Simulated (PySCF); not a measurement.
C$_{3}$H$_{8}$N (SMILES CC(C)[NH]), doublet, geometry from GFN2-xTB. Base run: MP2/6-31G run with PySCF.

The PySCF input:
```python
from pyscf import gto, scf, mp

mol = gto.Mole()
mol.atom = '''
    C    -1.079160    0.804717    0.469369
    C    -0.048364   -0.005938   -0.328049
    C     1.394288    0.341077    0.076155
    N    -0.217119   -1.390650   -0.337606
    H    -0.899616    1.871028    0.355662
    H    -1.006001    0.550293    1.525219
    H    -2.089542    0.583745    0.128694
    H    -0.140417    0.303640   -1.393142
    H     1.604981    1.388797   -0.120265
    H     1.528821    0.142308    1.136300
    H     2.086945   -0.280873   -0.482225
    H    -1.165927   -1.663528   -0.091855
'''
mol.basis = '6-31g'
mol.charge = 0
mol.spin = 1
mol.verbose = 4
mol.build()

mf = scf.UHF(mol)
mf.kernel()

pt = mp.MP2(mf)
pt.kernel()
print('E(MP2) = %.10f' % pt.e_tot)
```

Each row names what was changed in the base input (with any setting that the change needs).

```
change                         ΔE vs base (eV)  SCF-reference <S^2>  SCF cycles  SCF-reference dipole (D)
-----------------------------  ---------------  -------------------  ----------  ------------------------
base                                      0.00                0.760          15                      2.10
charge = 2; multiplicity = 2             26.56                0.790          27                         -
charge = -1; multiplicity = 1             1.01                0.000          10                         -
charge = 0; multiplicity = 4              7.90                3.767          16                      4.45
charge = 1; multiplicity = 3        (withheld)           (withheld)          14                         -
charge = 0; multiplicity = 6        (withheld)           (withheld)          43                (withheld)
charge = 1; multiplicity = 1              9.52                0.000          13                         -
```

Fill in the missing entries.


- charge = 1; multiplicity = 3, ΔE vs base (eV): 9.14
- charge = 1; multiplicity = 3, SCF-reference <S^2>: 2.021
- charge = 0; multiplicity = 6, ΔE vs base (eV): 19.94
- charge = 0; multiplicity = 6, SCF-reference <S^2>: 8.773
- charge = 0; multiplicity = 6, SCF-reference dipole (D): 5.53

Open shells are given as the SCF converged; they aren't shown to be the lowest states, and a large step between rows can be another state.

All states are at the same geometry, so the differences are vertical. Another spin state of an ion may lie lower. Anions depend strongly on diffuse functions, and one that lies above the neutral species isn't bound at this level. A row whose <S^2> is well above S(S+1) is a mixture of spin states.
